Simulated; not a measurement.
All-electron atom: Hf3+ in [Kr] 4d10 4f14 5s1.5 5p6 5d1 6s0.5 (fractional occupations, a model configuration).

Calculated with a radial shooting solver on a logarithmic mesh with Libxc functionals: scalar-relativistic Kohn-Sham, TASK exchange with Perdew-Wang LDA correlation, spin-polarised, spherical densities, finite nucleus; open shells are filled with parallel spins first (spin-orbit coupling, left out, can overturn this in heavy ions); meta-GGA in the generalised Kohn-Sham scheme; Fermi nuclear charge, rms radius 5.347 fm.

Energy parts (eV):
| part | energy |
|---|---|
| total | -410150.96 |
| kinetic | 449227.23 |
| electron-nucleus | -1009740.12 |
| Hartree | 158650.75 |
| exchange-correlation | -8288.82 |

Orbitals (lengths in bohr, moments of r in powers of bohr; r(90%) holds 90 % of the orbital's charge):
orbital  occ.  eigenvalue (eV)  r(90%)   <1/r>
1s up       1        -65390.82  0.0345   83.75
1s down     1        -65390.72  0.0345   83.75
2s up       1        -11241.70   0.125   19.57
2s down     1        -11241.58   0.125   19.57
2p up       3        -9875.305   0.117   17.85
2p down     3        -9875.195   0.117   17.85
3s up       1        -2596.076   0.306   7.246
3s down     1        -2596.035   0.306   7.246
3p up       3        -2186.419   0.312   6.716
3p down     3        -2186.372   0.312   6.716
3d up       5        -1699.572   0.294   6.348
3d down     5        -1699.488   0.294   6.348
4s up       1        -553.9478   0.675   3.064
4s down     1        -553.8182   0.675   3.064
4p up       3        -418.8263   0.726   2.790
4p down     3        -418.6838   0.726   2.790
4d up       5        -243.0737   0.806   2.472
4d down     5        -242.8648   0.805   2.474
4f up       7         -48.5053    1.13   1.928
4f down     7         -47.9993    1.11   1.940
5s up       1        -101.9800    1.63   1.182
5s down   0.5        -100.7632    1.62   1.186
5p up       3         -68.5396    1.91   1.001
5p down     3         -66.9690    1.88   1.012
5d up       1         -29.3762    2.80  0.7001
6s up     0.5         -26.7990    3.85  0.4806

The highest occupied level is 6s up at -26.799 eV. Summed over all electrons, <r^2> = 35.98 bohr^2, which gives a Langevin (diamagnetic) susceptibility term of -28.5 x 10^-6 cm^3/mol. The density falls to 0.001 e/bohr^3 at r = 3.61 bohr. The electron density at the nucleus is 1.286e+06 e/bohr^3 (large components only). The spin density at the nucleus is 402.4 e/bohr^3 (1s 2.7, 2s 0.1, 3s 0.6, 4s 0.3, 5s 336.5, 6s 62.0). Spin moment in Bohr magnetons: 2.

Empty levels of this run are not shown, since the potential may be unsettled where no density lies.

Cost: the run behind this needed 0.51 s of wall time on one thread (processor not recorded).
